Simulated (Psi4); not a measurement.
Input for Psi4:
```
memory 2 GB

molecule {
1 1
O     0.96806077   -0.29274694   -0.01801030
Si   -0.52671752    0.13783196    0.00849571
H     1.90715119   -0.08140312   -0.00537859
H    -0.91460201    1.53346203    0.09340103
H    -1.36299003   -1.03973089   -0.06287995
}

set {
  basis 6-311++g**
  freeze_core true
}

energy('mp2')
print_variables()
```

### Question
Give the MP2 correlation energy at the level MP2/6-311++G** run with Psi4.

### Answer
-0.2867 Eh

### Question
Give the nuclear repulsion energy at the level MP2/6-311++G**.

### Answer
59.6153 Eh

### Question
What is the computed number of basis functions (MP2/6-311++G**)?

### Answer
73

### Question
Give the total energy at the level MP2/6-311++G**.

### Answer
-365.5953 Eh
